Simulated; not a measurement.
A set of 12 reactions (group exchange), with CCSD(T)/CBS values in kJ/mol:

| reaction | ΔE |
| --- | --- |
| `NB[Se][SiH3]` + `BC=C` → `B/C=C/[Se][SiH3]` + `BN` | 87.3 |
| `CSBO[SiH3]` + `[SiH3]S` → `[SiH3]BO[SiH3]` + `CSS` | 187.7 |
| `O[SiH2]N[SiH2][SiH3]` + `[OH][AlH2]` → `[OH][AlH][SiH2]O` + `N[SiH2][SiH3]` | 93.7 |
| `BC1O[AsH][SiH2]1` + `F[SiH](F)F` → `B[Si](F)(F)F` + `C1O[AsH][SiH2]1` | 51.9 |
| `CC(C)OB(N)F` + `C=C[CH2][GeH3]` → `NB(F)[CH2][GeH3]` + `C=COC(C)C` | 121.0 |
| `S[SiH2][GaH2]` + `C=CF` → `C=[C](F)[GaH2]` + `[SiH3]S` | 17.1 |
| `C=CCOC=O` + `C#CC` → `C=CCC#CC` + `O=CO` | -49.9 |
| `[CH3][AlH][SnH3]` + `C[SiH3]` → `C[SiH2][AlH][SnH3]` + CH₄ | -8.6 |
| `CC[Si]Cl` + `CC` → `CC[Si]CC` + HCl | 153.9 |
| `C#C[SiH2]C=O` + `C[S][AlH][Cl]` → `C#C[SiH2][AlH][Cl]` + `CSC=O` | 62.2 |
| `B[SiH]([GeH3])C=O` + `C#C[SiH](F)Cl` → `F[SiH](Cl)C#[C][GeH3]` + `B[SiH2]C=O` | 11.9 |
| `[SiH3][SeH]` + `[SiH3]Br` → `[SeH][SiH2]Br` + SiH₄ | -5.9 |

Isolated molecules relaxed with PBE0-D4/def2-TZVP; ΔE leaves out vibrations. CCSD(T)/CBS adds triple-zeta CCSD(T) − MP2 to the extrapolated MP2 energy (def2 sets, frozen cores). This one scheme is used for every species. DFT in def2-TZVPP. B3LYP here is the variant with VWN-RPA as its local correlation; programs differ in this. Elements past krypton have def2 core potentials. For As, Br, Ga, Ge, Se, Sn outer-core shells are correlated without core-valence functions, which leaves a few kJ/mol of doubt a bond. Scalar relativity is left out up to krypton. Each species was taken in one conformer, which may not be the lowest.

(1) Give the mean, mean absolute and largest difference (level minus CCSD(T)/CBS, kJ/mol) for: PBE0-D4, B3LYP-D4, ωB97X-V, B2PLYP, PBE, r2SCAN, PBE0, B3LYP, SCS-MP2/def2-TZVPP, CCSD/def2-TZVPP, HF/def2-QZVPP, HF/CBS(def2), MP2/CBS(def2), CCSD/CBS(def2). (Best estimate.)

The largest T1 diagnostic in the set is 0.016, for `B[SiH2]C=O` (customary mark 0.02).

CCSD(T)/CBS is a level of theory with its own doubt, and the functionals carry their triple-zeta basis error, so these figures describe this set and don't rank the functionals.

Answers

(1) Computed: 
| level | mean | mean absolute | largest |
| --- | --- | --- | --- |
| PBE0-D4 | -3.4 | 8.2 | -18.8 |
| B3LYP-D4 | -1.9 | 4.4 | -10.0 |
| ωB97X-V | -2.1 | 3.3 | -7.0 |
| B2PLYP | -0.8 | 3.5 | 10.5 |
| PBE | -6.3 | 12.6 | -27.9 |
| r2SCAN | -1.1 | 6.3 | -17.6 |
| PBE0 | -3.6 | 8.3 | -19.4 |
| B3LYP | -2.3 | 6.3 | 15.9 |
| SCS-MP2/def2-TZVPP | 0.1 | 4.9 | -13.0 |
| CCSD/def2-TZVPP | -0.5 | 2.2 | -7.2 |
| HF/def2-QZVPP | 2.2 | 11.2 | -24.4 |
| HF/CBS(def2) | 2.2 | 11.2 | -24.3 |
| MP2/CBS(def2) | 2.0 | 5.0 | 10.8 |
| CCSD/CBS(def2) | 0.5 | 2.1 | -5.8 |

Wall-clock times of runs on species here (2 to 16 atoms): PBE0-D4/def2-TZVPP single point (47 runs), 0.2 to 10 s each on 2 to 4 threads, plus one NVIDIA H100 GPU for 3 of the runs; wB97X-V/def2-TZVPP single point (47 runs), 0.6 to 20 s each on 2 to 4 threads, plus one NVIDIA H100 GPU for 3 of the runs; PBE0-D4/def2-TZVP relaxation (47 runs), 0.65 s to 2.3 min each on 2 to 4 threads, plus one NVIDIA H100 GPU for 4 of the runs; PBE0-D4/def2-TZVP vibrational analysis (37 runs), 1.5 s to 4.3 min each on 2 to 4 threads, plus one NVIDIA H100 GPU for 3 of the runs. They ran on various AMD EPYC, Arm Neoverse and Intel Xeon processors (where recorded). Some hosts and some GPUs were shared, so the times are rough. The program was a development build.
